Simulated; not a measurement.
A geometry relaxed with B3LYP-D3(BJ)/def2-SVP, charge 0, multiplicity 1:

```xyz
22

C      2.9076     1.0872     0.1383
C     -0.7415     0.0296     0.0602
C     -1.5000    -0.9650     0.7039
C      2.8099    -1.3154    -0.0764
H      3.4862     2.0100     0.2270
C     -2.8944    -0.9102     0.7150
H     -4.6546     0.1858     0.0920
H      3.3116    -2.2814    -0.1739
H      0.8377    -2.1799    -0.1704
H     -3.3354     1.9613    -1.0649
H      4.6546    -0.1858     0.0164
H     -0.8620     1.8526    -1.0987
C      1.4155    -1.2591    -0.0656
C     -3.5629     0.1422     0.0831
H     -3.4625    -1.6899     1.2285
H     -0.9881    -1.7788     1.2220
C      1.5131     1.1422     0.1501
C      3.5629    -0.1422     0.0252
C     -2.8230     1.1384    -0.5602
C      0.7415    -0.0296     0.0481
C     -1.4286     1.0819    -0.5717
H      1.0123     2.1061     0.2638
```

Q: Write the SMILES of this molecule.

A: `c1ccc(-c2ccccc2)cc1`
